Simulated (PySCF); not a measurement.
C6H18S2Zn: core ionisation energies

Compound: ZnMe2(SMe2)2, C6H18S2Zn (singlet state).
Cartesian coordinates in Å at the PBE0-D3(BJ)/def2-SVP level; atoms count from 1:
```
atom  x, y, z in Å
Zn1    0.8311   -0.0904    0.5621
C2     0.1687   -0.2790    2.4269
H3    -0.8710   -0.6466    2.4785
H4     0.1997    0.6738    2.9867
H5     0.7853   -0.9870    3.0076
C6     2.3011    0.0229   -0.7721
H7     2.0158    0.5860   -1.6780
H8     2.6505   -0.9697   -1.1110
H9     3.1902    0.5248   -0.3525
S10   -0.8149    1.8167   -0.3771
C11    0.0985    3.1484    0.4234
C12   -2.2290    1.6634    0.7280
H13    0.3302    2.8837    1.4659
H14   -0.4616    4.0940    0.3866
H15    1.0393    3.2638   -0.1325
H16   -1.8947    1.4590    1.7545
H17   -2.8558    2.5663    0.6945
H18   -2.8128    0.8033    0.3719
S19   -0.9144   -1.6729   -0.7396
C20    0.0176   -3.1730   -0.3816
C21   -0.4478   -1.3879   -2.4564
H22    1.0908   -3.0122   -0.5637
H23   -0.3461   -4.0201   -0.9811
H24   -0.1337   -3.3927    0.6842
H25    0.6434   -1.2977   -2.5477
H26   -0.8286   -2.1894   -3.1059
H27   -0.9042   -0.4331   -2.7513
```

Method used: delta-SCF UKS SCAN, pcX-2 on the ionised atom (unc-x2c-TZVPall on a metal), pcseg-1 elsewhere, spin-free X2C (PySCF 2.14.0). Binding energies are ΔSCF values: E(core-ionised, relaxed orbitals) − E(ground state) at a fixed geometry, referred to the vacuum level.

Q: Give the core binding energies atom by atom.

A: 
```tsv
atom(s)	bonded to	level	binding energy (eV)	above the level's lowest (eV)	count
C2/C6	3 H and Zn	C 1s	288.45	0.00	2
C11/C12/C20/C21	S and 3 H	C 1s	291.26	+2.81	4
S10/S19	2 C and Zn	S 1s	2477.15	0.00	2
```

Lowest listed C 1s: C2/C6, bonded to 3 H and Zn. Highest, 2.81 eV above it: C11/C12/C20/C21, bonded to S and 3 H.

Q: Which photon energy gives electrons from C 1s of C11/C12/C20/C21 a kinetic energy of 100 eV, and what is their de Broglie wavelength?

A: hν = 291.26 + 100 = 391.26 eV, recoil neglected; λ = 12.264 Å/√(E/eV) = 1.23 Å.

Q: Give the binding energy of C 1s of C11/C12/C20/C21 in hartree and in kJ/mol.

A: 291.26 eV = 10.7036 Eh = 28102 kJ/mol.

One atom of each set of topologically equivalent atoms was ionised and stands for the set; in this conformer not all members are related by symmetry, and their own values weren't computed. Not every level is listed. No level of zinc is listed. Isolated species at its PBE0-D3(BJ)/def2-SVP geometry, gas phase. Metal 2p energies of this one-determinant scheme are less reliable than its 1s energies.

Time and hardware: the PySCF run behind this (27 atoms in its input) took 98 s on 2 threads of Intel Xeon Platinum 8375C, with a peak memory of 1.6 GiB. The host was shared with other jobs.
